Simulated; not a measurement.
Reaction (ligand exchange at a B–C bond): `CBC` + acetic acid → `CBOC(C)=O` + CH₄

Computed with an electronic-structure code on PBE0-D4/def2-TZVP structures; ΔE is electronic, products minus reactants. CCSD(T)/CBS adds triple-zeta CCSD(T) − MP2 to the extrapolated MP2 energy (def2 sets, frozen cores). This one scheme is used for every species. DFT in def2-TZVPP. B3LYP here is the variant with VWN-RPA as its local correlation; programs differ in this. One conformer a species, not always the lowest.

`CBC`:

Cartesian coordinates in Å:
```
C -0.695 -1.170 -0.238
B 0.427 -0.098 -0.366
C 0.447 1.227 0.453
H -0.266 -1.974 0.382
H -0.954 -1.650 -1.185
H -1.603 -0.832 0.268
H 1.326 -0.303 -1.140
H 1.448 1.545 0.753
H -0.224 1.248 1.315
H 0.094 2.006 -0.242
```

`CC(=O)O`:

Cartesian coordinates in Å:
```
C 0.813 0.490 -0.147
C -0.307 -0.495 -0.035
O -0.272 -1.644 -0.380
O -1.402 0.061 0.517
H 0.497 1.339 -0.756
H 1.066 0.876 0.842
H 1.679 0.009 -0.594
H -2.073 -0.635 0.553
```

`CBOC(C)=O`:

Cartesian coordinates in Å:
```
C 1.794 -0.874 -1.450
B 0.398 -0.872 -0.768
O 0.032 0.233 -0.034
C -1.235 0.407 0.455
C -1.225 1.258 1.683
O -2.202 -0.045 -0.078
H 2.385 0.023 -1.259
H 2.369 -1.755 -1.144
H 1.662 -0.982 -2.533
H -0.360 -1.796 -0.825
H -2.242 1.414 2.035
H -0.750 2.215 1.459
H -0.626 0.776 2.459
```

CH₄:

Z-matrix (Å, degrees):
```
C
H 1 1.090
H 1 1.090 2 109.5
H 1 1.090 2 109.5 3 -120.0
H 1 1.090 2 109.5 3 120.0
```

| species | B3LYP-D4 energy (Eh) |
| --- | --- |
| `CBC` | -105.33327 |
| `CC(=O)O` | -229.19806 |
| `CBOC(C)=O` | -294.03492 |
| CH₄ | -40.54051 |

Task: Work out ΔE.

Result: ΔE = (-294.03492) + (-40.54051) − (-105.33327) − (-229.19806) = -0.04410 Eh = -115.8 kJ/mol. CCSD(T)/CBS gives -113.9 kJ/mol.

Largest T1 diagnostic among the species: 0.015.

Leaving LDA and LC-ωPBE aside and taking each functional with its dispersion term where it has one, the values, not all of them listed here, spread over 13.1 kJ/mol, from BHLYP-D4 to revPBE-D4. From BLYP to BHLYP (50 % exact exchange), in def2-TZVPP and without D4, ΔE moves by −3.3 kJ/mol.

Wall-clock times of runs on species here (5 to 13 atoms): revPBE-D4/def2-TZVPP single point (4 runs), 0.25 to 2.7 s each; PBE-D4/def2-TZVPP single point (4 runs), 0.3 to 2.5 s each; BHLYP-D4/def2-TZVPP single point (4 runs), 0.25 to 3.6 s each; B3LYP-D4/def2-TZVPP single point (4 runs), 0.4 to 4.4 s each; CCSD(T)/def2-TZVPP single point (4 runs), 0.55 s to 2.8 min each; PBE0-D4/def2-TZVP vibrational analysis (4 runs), 1.7 s to 1.9 min each. They ran on 2 to 4 threads of Intel Xeon 6975P-C (where recorded). Some hosts were shared, so the times are rough. The program was a development build.
